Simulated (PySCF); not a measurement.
Compound: Cu(NCMe)Me, C3H6CuN (singlet state).
Bonds: Cu1–N2, Cu1–C8, N2–C3, C3–C4. Hydrogens: H5, H6, H7 on C4; H9, H10, H11 on C8.

Method: PySCF 2.14.0, PBE0-D3(BJ)/def2-SVP geometry optimisation, gas phase; density fitting, grid level 1; the optimiser is geomeTRIC in internal coordinates, started from a GFN2-xTB structure with every atom displaced at random (about 0.03 Å).

Step 0: E = -49316.6737 eV
```
atom  x, y, z in Å  |  force x, y, z in eV/Å
Cu1     0.0704   -0.0666   -1.2456   -0.049   0.338  -3.206
N2      0.0143    0.0189    0.4751   -0.206  -0.133  -0.687
C3     -0.0531    0.0020    1.6097    1.148   0.010   2.986
C4      0.0899   -0.0012    3.0516   -7.287  -0.643  -1.450
H5     -0.5521    0.8468    3.4030    0.654  -0.304   0.130
H6      1.0007    0.0215    3.4348    4.892   0.206   1.591
H7     -0.4810   -0.9168    3.4155    0.790   0.779  -0.169
C8      0.0487    0.0166   -3.2354   -2.337  -1.883   2.276
H9     -1.0063    0.0010   -3.6013    0.246  -0.053   0.224
H10     0.5032   -0.8702   -3.6316    0.627  -0.800  -0.548
H11     0.4633    0.8625   -3.6449    1.522   2.484  -1.146
```

Step 1: E = -49317.3892 eV
```
atom  x, y, z in Å  |  force x, y, z in eV/Å
Cu1     0.0631   -0.0428   -1.3200   -0.008   0.228  -1.224
N2      0.0344    0.0156    0.4768   -0.179  -0.163   1.140
C3     -0.0256   -0.0027    1.6336    0.469   0.104  -0.114
C4      0.0218   -0.0066    3.0821   -0.843  -0.089  -0.063
H5     -0.5660    0.8406    3.4703    0.236   0.117  -0.005
H6      1.0513    0.0232    3.4522    0.123   0.041   0.005
H7     -0.4935   -0.9054    3.4563    0.202  -0.099   0.003
C8      0.0284    0.0028   -3.2563   -0.248  -0.230   0.410
H9     -1.0227   -0.0154   -3.6029    0.052   0.020  -0.022
H10     0.5116   -0.8974   -3.6742    0.087   0.085  -0.108
H11     0.4954    0.9026   -3.6870    0.109  -0.014  -0.023
```

Step 2: E = -49317.4464 eV
```
atom  x, y, z in Å  |  force x, y, z in eV/Å
Cu1     0.0623   -0.0213   -1.3459    0.007   0.124  -0.470
N2      0.0536    0.0161    0.4892   -0.098  -0.111   0.691
C3      0.0022   -0.0024    1.6459    0.151   0.066  -0.236
C4     -0.0005   -0.0110    3.0930   -0.072  -0.020   0.011
H5     -0.5619    0.8529    3.4773    0.066   0.061  -0.012
H6      1.0367    0.0244    3.4639   -0.102   0.006   0.015
H7     -0.4924   -0.9210    3.4651    0.057  -0.061  -0.006
C8      0.0168   -0.0038   -3.2600   -0.012  -0.074   0.055
H9     -1.0296   -0.0185   -3.6144    0.006   0.016  -0.051
H10     0.5131   -0.8937   -3.6893    0.008   0.060  -0.024
H11     0.4977    0.8928   -3.6938   -0.012  -0.068   0.028
```

**Question.** Estimate the geometry and energy of step 3. (The exact step hangs on the optimiser's Hessian estimate; all steps are aligned on step 2, rigid shifts and turns removed.)

**Answer.** E = -49317.4607 eV, largest force 0.192 eV/Å
```
atom  x, y, z in Å  |  force x, y, z in eV/Å
Cu1     0.0563   -0.0034   -1.3614    0.007   0.035  -0.106
N2      0.0620    0.0148    0.5028   -0.043  -0.053   0.180
C3      0.0224   -0.0021    1.6581    0.025   0.034  -0.046
C4     -0.0073   -0.0133    3.1049    0.172   0.008   0.033
H5     -0.5577    0.8606    3.4812   -0.028  -0.002  -0.007
H6      1.0246    0.0244    3.4934   -0.105  -0.008  -0.019
H7     -0.4895   -0.9311    3.4700   -0.024  -0.003  -0.005
C8      0.0083   -0.0086   -3.2704    0.029   0.005  -0.050
H9     -1.0322   -0.0198   -3.6421    0.004   0.005  -0.023
H10     0.5139   -0.8913   -3.7024   -0.009   0.006   0.017
H11     0.4973    0.8842   -3.7032   -0.028  -0.028   0.026
```

The energy changes by -0.0142 eV. The first-order estimate −F·Δx gives -0.0242 eV and the mean of the old and new forces, exact on a quadratic surface, -0.0145 eV. The step makes an angle of 66° with the force vector and moves no atom by more than 0.032 Å.

What follows is the cost of the whole optimisation. On an Arm Neoverse V2 with one thread, no GPU (shared host), this took 47 s of wall time and 0.48 GiB of memory at its peak.
